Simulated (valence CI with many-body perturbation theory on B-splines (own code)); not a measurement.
## E1 line list for Pa LXXXVI

Calculated by relativistic CI+MBPT: four valence electrons over a frozen Dirac-Fock core [He], a basis of 11 s, 11 p, 10 d, 8 f, 5 g, 2 h functions for each j, with the one-electron correlation potential Σ1 (screened to all orders), the two-electron term Σ2, the three-electron term Σ3, Breit, model QED; selected single and double excitations, second order for the rest, scaled by the run's own slope (own B-spline code, finite nucleus).

The last digits are not significant, and no measured levels were compared; by estimate large intervals hold to a few tenths of a per cent, small ones and those within an open d or f shell to about a per cent. Among the levels kept, up to 960 cm⁻¹ of a level comes from second order outside the variational space, and about a tenth of that is noise between levels of different J, which matters for small intervals.

Lines 51 to 100 of 584 in falling wavelength, among levels below 25038 eV, chosen from the strongest by gf and those to the six lowest levels. Wavelengths and rates use the calculated energies. Electric multipoles are in the length gauge, E1 and E2 with the static RPA response of the core. Weak lines are less certain than strong ones. Lines between different terms over intervals too small for the method are left out, as are lines whose strength nearly cancels. The highest levels of a list are the least certain.

Levels are named by their leading jj configuration (3d3/2^4 stands for four electrons in 3d with j = 3/2), which in mixed levels can hold well under half, so a name can repeat and another be missing. Letters in brackets count levels of one name in rising energy.

| λ vac (Å) | Upper | Lower | A (s⁻¹) | S (a.u.) |
| --- | --- | --- | --- | --- |
| 32.09 | (2s 2p1/2 2p3/2 3d5/2) J=1 [b] | (2s 2p1/2 2p3/2 3p3/2) J=1 [b] | 1.64e+11 | 8.00e-03 |
| 31.91 | (2s^2 2p3/2 3d5/2) J=2 | (2s^2 2p3/2 3p3/2) J=1 | 2.02e+11 | 1.62e-02 |
| 31.83 | (2s 2p1/2 2p3/2 3d5/2) J=2 [b] | (2s 2p1/2 2p3/2 3p3/2) J=2 [b] | 1.42e+11 | 1.13e-02 |
| 31.27 | (2p1/2^2 2p3/2 3d5/2) J=3 | (2p1/2^2 2p3/2 3p3/2) J=3 | 6.41e+10 | 6.77e-03 |
| 30.95 | (2s 2p1/2^2 4p3/2) J=2 | (2s^2 2p1/2 4p3/2) J=1 | 9.12e+10 | 6.67e-03 |
| 30.74 | (2s 2p1/2 2p3/2 3d5/2) J=3 [a] | (2s 2p1/2 2p3/2 3p3/2) J=3 [a] | 5.96e+10 | 5.98e-03 |
| 30.52 | (2s 2p1/2 2p3/2 3d5/2) J=4 [b] | (2s 2p1/2 2p3/2 3p3/2) J=4 | 8.61e+10 | 1.09e-02 |
| 30.23 | (2s 2p1/2^2 3p3/2) J=2 | (2s^2 2p1/2 3p3/2) J=1 | 1.38e+11 | 9.42e-03 |
| 30.00 | (2s 2p1/2 2p3/2 3d5/2) J=1 [a] | (2s 2p1/2 2p3/2 3p3/2) J=1 [a] | 1.63e+11 | 6.51e-03 |
| 29.80 | (2p1/2^2 2p3/2 3p3/2) J=3 | (2s 2p1/2 2p3/2 3p3/2) J=2 [c] | 1.25e+11 | 1.14e-02 |
| 29.77 | (2s 2p1/2^2 2p3/2) J=2 | (2s^2 2p1/2 2p3/2) J=2 | 2.64e+10 | 1.72e-03 |
| 29.71 | (2p1/2^2 2p3/2 3d5/2) J=1 | (2p1/2^2 2p3/2 3p3/2) J=1 | 1.80e+11 | 6.99e-03 |
| 29.15 | (2s^2 2p3/2 3d5/2) J=1 | (2s^2 2p3/2 3p3/2) J=1 | 1.71e+11 | 6.28e-03 |
| 28.62 | (2s 2p1/2^2 2p3/2) J=2 | (2s^2 2p1/2 2p3/2) J=1 | 3.15e+10 | 1.83e-03 |
| 24.99 | (2s^2 2p1/2 4d3/2) J=1 | (2s^2 2p1/2 4p1/2) J=0 | 1.55e+12 | 3.57e-02 |
| 24.56 | (2s 2p1/2^2 4d3/2) J=1 | (2s 2p1/2^2 4p1/2) J=1 | 8.16e+11 | 1.79e-02 |
| 24.54 | (2s 2p1/2^2 4d3/2) J=1 | (2s 2p1/2^2 4p1/2) J=0 | 1.63e+12 | 3.56e-02 |
| 24.49 | (2s^2 2p1/2 4d3/2) J=2 | (2s^2 2p1/2 4p1/2) J=1 | 2.42e+12 | 8.76e-02 |
| 24.47 | (2s 2p1/2^2 4d3/2) J=2 | (2s 2p1/2^2 4p1/2) J=1 | 2.36e+12 | 8.54e-02 |
| 24.42 | (2s 2p1/2 2p3/2^2) J=1 [a] | (2s^2 2p3/2^2) J=2 | 5.19e+10 | 1.12e-03 |
| 24.25 | (2s 2p1/2^2 4p3/2) J=1 | (2s 2p1/2^2 4s) J=0 | 1.97e+12 | 4.15e-02 |
| 24.18 | (2s 2p1/2 2p3/2^2) J=2 [b] | (2s^2 2p3/2^2) J=2 | 3.93e+10 | 1.37e-03 |
| 23.95 | (2s^2 2p1/2 4d3/2) J=1 | (2s^2 2p1/2 4p1/2) J=1 | 9.05e+11 | 1.84e-02 |
| 23.81 | (2p1/2^2 2p3/2 3d3/2) J=3 | (2s 2p1/2 2p3/2 3d3/2) J=4 | 1.19e+11 | 5.54e-03 |
| 23.72 | (2s^2 2p1/2 4p3/2) J=1 | (2s^2 2p1/2 4s) J=1 | 1.08e+12 | 2.13e-02 |
| 23.71 | (2s^2 2p1/2 4p3/2) J=2 | (2s^2 2p1/2 4s) J=1 | 3.12e+12 | 1.03e-01 |
| 23.66 | (2p1/2^2 2p3/2 3d5/2) J=4 | (2s 2p1/2 2p3/2 3d5/2) J=5 | 1.20e+11 | 7.05e-03 |
| 23.65 | (2p1/2^2 2p3/2 3d5/2) J=3 | (2s 2p1/2 2p3/2 3d5/2) J=4 [b] | 9.43e+10 | 4.31e-03 |
| 23.62 | (2s^2 2p1/2 4p3/2) J=1 | (2s^2 2p1/2 4s) J=0 | 2.13e+12 | 4.15e-02 |
| 23.56 | (2s 2p1/2^2 4p3/2) J=2 | (2s 2p1/2^2 4s) J=1 | 3.07e+12 | 9.90e-02 |
| 23.45 | (2p1/2^2 2p3/2 3p1/2) J=2 | (2s 2p1/2 2p3/2 3p1/2) J=3 | 1.38e+11 | 4.38e-03 |
| 23.42 | (2s 2p1/2^2 4p3/2) J=1 | (2s 2p1/2^2 4s) J=1 | 1.09e+12 | 2.08e-02 |
| 23.22 | (2p1/2^2 2p3/2 3p3/2) J=3 | (2s 2p1/2 2p3/2 3p3/2) J=4 | 9.39e+10 | 4.06e-03 |
| 23.21 | (2s 2p1/2^2 2p3/2) J=1 | (2s^2 2p1/2 2p3/2) J=2 | 9.53e+10 | 1.76e-03 |
| 22.50 | (2s 2p1/2^2 2p3/2) J=1 | (2s^2 2p1/2 2p3/2) J=1 | 2.06e+10 | 3.48e-04 |
| 21.07 | (2p1/2^2 2p3/2^2) J=2 | (2s 2p1/2 2p3/2^2) J=3 | 1.77e+11 | 4.08e-03 |
| 10.67 | (2s 2p1/2 2p3/2 3p3/2) J=3 [b] | (2s 2p1/2 2p3/2 3s) J=2 [c] | 6.85e+11 | 2.88e-03 |
| 10.63 | (2s 2p1/2 2p3/2 3p3/2) J=1 [b] | (2s 2p1/2 2p3/2 3s) J=2 [c] | 9.40e+11 | 1.67e-03 |
| 10.49 | (2s 2p1/2 2p3/2 3d3/2) J=3 [b] | (2s 2p1/2 2p3/2 3p1/2) J=2 [b] | 3.68e+12 | 1.47e-02 |
| 10.46 | (2s 2p1/2 2p3/2 3d3/2) J=2 [d] | (2s 2p1/2 2p3/2 3p1/2) J=1 [c] | 4.91e+12 | 1.39e-02 |
| 10.46 | (2s 2p1/2 2p3/2 3d3/2) J=1 [d] | (2s 2p1/2 2p3/2 3p1/2) J=1 [c] | 4.08e+12 | 6.90e-03 |
| 10.43 | (2s^2 2p1/2 3d3/2) J=1 | (2s^2 2p1/2 3p1/2) J=0 | 4.79e+12 | 8.06e-03 |
| 10.40 | (2s 2p1/2 2p3/2 3d3/2) J=2 [b] | (2s 2p1/2 2p3/2 3p1/2) J=2 [b] | 5.00e+12 | 1.39e-02 |
| 10.37 | (2s 2p1/2 2p3/2 3d5/2) J=3 [c] | (2p1/2^2 2p3/2 3s) J=2 | 1.22e+12 | 4.69e-03 |
| 10.36 | (2s 2p1/2 2p3/2 3d3/2) J=0 [b] | (2s 2p1/2 2p3/2 3p1/2) J=1 [c] | 4.87e+12 | 2.67e-03 |
| 10.33 | (2s 2p1/2 2p3/2 3d3/2) J=3 [a] | (2s 2p1/2 2p3/2 3p1/2) J=3 | 6.91e+11 | 2.63e-03 |
| 10.32 | (2s^2 2p3/2 3d5/2) J=3 | (2s 2p1/2 2p3/2 3s) J=2 [c] | 7.68e+11 | 2.92e-03 |
| 10.29 | (2s 2p1/2 2p3/2 3d3/2) J=1 [b] | (2s 2p1/2 2p3/2 3p1/2) J=2 [b] | 6.47e+12 | 1.04e-02 |
| 10.26 | (2s 2p1/2 2p3/2 3p3/2) J=2 [a] | (2s 2p1/2 2p3/2 3s) J=2 [b] | 1.36e+12 | 3.61e-03 |
| 10.20 | (2s^2 2p3/2 3d3/2) J=2 | (2s^2 2p3/2 3p1/2) J=2 | 3.79e+12 | 9.91e-03 |

Time and hardware: the run behind this took 95 s on one thread of Arm Neoverse V1. The host was shared with other jobs.
